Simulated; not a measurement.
All-electron atom: Bk VI in [Rn] 5f5 6d1 (not the ground configuration). Calculated with a radial shooting solver on a logarithmic mesh with Libxc functionals: scalar-relativistic Kohn-Sham, PBE, spin-polarised, spherical densities, finite nucleus; open shells are filled with parallel spins first (spin-orbit coupling, left out, can overturn this in heavy ions); Fermi nuclear charge, rms radius 5.82 fm (estimated from 0.836 A^(1/3) + 0.57 fm).

Normalised radial functions P(r) = r R(r), r in bohr:

r	6s up	6d down
0.0017	0.1142	0.0001
0.002682	0.1380	0.0002
0.004197	0.1516	0.0006
0.006569	0.1389	0.0019
0.01028	0.0775	0.0058
0.01609	-0.0452	0.0169
0.02519	-0.1869	0.0454
0.03943	-0.2037	0.1037
0.06171	0.0473	0.1802
0.09658	0.3135	0.1796
0.1512	-0.0155	-0.0330
0.2366	-0.4317	-0.2736
0.3703	0.2715	-0.0229
0.5796	0.4743	0.4132
0.9073	-0.7717	0.0455
1.42	-0.9637	-0.7015
2.223	-0.2672	-0.7309
3.479	-0.0161	-0.2498
5.445	-0.0001	-0.0205

6s up: eigenvalue -118.72 eV, 5 radial nodes at r = 0.0139, 0.0581, 0.149, 0.327, 0.699 bohr, <r> = 1.26 bohr, 90 % of the charge inside 1.77 bohr. 6d down (empty): eigenvalue -47.597 eV, 3 radial nodes at r = 0.144, 0.378, 0.931 bohr, <r> = 2.00 bohr, 90 % of the charge inside 2.88 bohr.

Time and hardware: the calculation behind this took 0.36 s on one thread (processor not recorded).
